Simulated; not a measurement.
Species: Rn. Configuration: [Hg] 6p4 6d2 (not the ground configuration). Calculated with a radial shooting solver on a logarithmic mesh with Libxc functionals: Dirac Kohn-Sham, PBE, spin-unpolarised, spherical densities, finite nucleus; open shells fill j = l - 1/2 first; Fermi nuclear charge, rms radius 5.6915 fm.

Normalised radial functions P(r) = r R(r) (large component), r in bohr:

r,6d3/2
0.00218,0.0000
0.003051,0.0001
0.004236,0.0002
0.005927,0.0004
0.008228,0.0010
0.01142,0.0021
0.01598,0.0046
0.02219,0.0097
0.0308,0.0190
0.0431,0.0348
0.05983,0.0550
0.08306,0.0706
0.1162,0.0612
0.1613,0.0087
0.2258,-0.0707
0.3134,-0.1011
0.4351,-0.0244
0.6088,0.1146
0.8452,0.1706
1.173,0.0651
1.642,-0.1512
2.279,-0.3474
3.164,-0.4436
4.427,-0.4304
6.146,-0.3433
8.6,-0.2096
11.94,-0.0930
16.57,-0.0264

6d3/2: eigenvalue -1.091 eV, 3 radial nodes at r = 0.168, 0.462, 1.31 bohr, <r> = 5.13 bohr, 90 % of the charge inside 8.38 bohr.

The run behind this took 0.21 s on one thread (processor not recorded).
